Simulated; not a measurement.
All-electron atom: neutral nobelium in [Rn] 5f13.5 6d0.5 7s2 (fractional occupations, a model configuration). Calculated with a radial shooting solver on a logarithmic mesh with Libxc functionals: non-relativistic Kohn-Sham, PBEsol, spin-unpolarised, spherical densities, point nucleus; relativity is left out, which matters for an element this heavy.

Radial electron density D(r) = 4 pi r^2 rho(r):

r (bohr)   D(r) (e/bohr)
0.0004924          2.117
0.0006835          3.924
0.0009489          7.163
0.001307           12.63
0.001814           21.95
0.002518           36.64
0.003496           57.90
0.004814           84.14
0.006683           111.6
0.009277           130.1
0.01288            131.6
0.01774            124.5
0.02462            135.1
0.03418            173.1
0.04744            193.1
0.06534            172.5
0.0907             178.7
0.1259             188.1
0.1748             139.7
0.2407             146.8
0.3341             112.5
0.4638             53.73
0.6439             56.81
0.8939             34.10
1.231              16.58
1.709              8.074
2.372              2.460
3.293             0.8905
4.535             0.5711
6.295             0.1989
8.739            0.02589
12.13           0.001043

D(r) has 5 maxima, at r = 0.0112, 0.0456, 0.113, 0.259, 0.614 bohr, and minima at 0.0186, 0.0743, 0.194, 0.491 bohr, inside which lie 1.88, 11.41, 31.46, 62.04 electrons.

Run time: the calculation behind this needed 0.16 s (wall time) on one thread (processor not recorded).
